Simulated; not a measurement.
`CB(C)C=S` and `CNB(C)C` differ in one atom or group.

PBE0-D4/def2-TZVP geometries, multiplicity 1. Each molecule was computed in one conformer, which needn't be the lowest.

```csv
property,`CB(C)C=S`
LUMO energy (PBE/def2-TZVPP) / eV,-3.16
LUMO energy (B3LYP/def2-TZVPP) / eV,-2.42
HOMO–LUMO gap (B3LYP/def2-TZVPP) / eV,3.69
size of the dipole moment (PBE/def2-TZVPP) / D,2.07
HOMO energy (PBE/def2-TZVPP) / eV,-5.13
size of the dipole moment (B3LYP/def2-TZVPP) / D,2.15
```

Task: What does the change do to each property? (Best estimate.)

Result: the program gave:
```json
{"property": "LUMO energy (PBE/def2-TZVPP) / eV", "`CNB(C)C`": "0.14", "shift": "3.30"}
{"property": "LUMO energy (B3LYP/def2-TZVPP) / eV", "`CNB(C)C`": "0.57", "shift": "2.99"}
{"property": "HOMO–LUMO gap (B3LYP/def2-TZVPP) / eV", "`CNB(C)C`": "7.71", "shift": "4.02"}
{"property": "size of the dipole moment (PBE/def2-TZVPP) / D", "`CNB(C)C`": "1.37", "shift": "-0.70"}
{"property": "HOMO energy (PBE/def2-TZVPP) / eV", "`CNB(C)C`": "-6.06", "shift": "-0.93"}
{"property": "size of the dipole moment (B3LYP/def2-TZVPP) / D", "`CNB(C)C`": "1.34", "shift": "-0.81"}
```

With PBE0 the HOMO falls by 1.04 eV and the LUMO rises by 3.12 eV, so the gap widens by about 4.16 eV. PBE moves the HOMO by -0.93 eV and ωB97M-V by -1.19 eV. Dipoles are sizes alone; their direction can turn.

B3LYP here is the variant with VWN-RPA as its local correlation; programs differ in this.

Positive LUMOs are unbound, so they and the gaps depend on the basis.

Wall times of runs on species here (12 to 15 atoms): PBE0-D4/def2-TZVPP single point (2 runs), 3.1 to 3.4 s each; B97M-V/def2-TZVPP single point, 11 s; wB97M-V/def2-TZVPP single point (2 runs), 12 to 14 s each; PBE0-D4/def2-TZVP relaxation (2 runs), 21 s to 3.9 min each; PBE0-D4/def2-TZVP vibrational analysis, 3.6 min. They ran on 4 threads of Arm Neoverse V1 or Arm Neoverse V2. The hosts were shared, and the program was a development build.
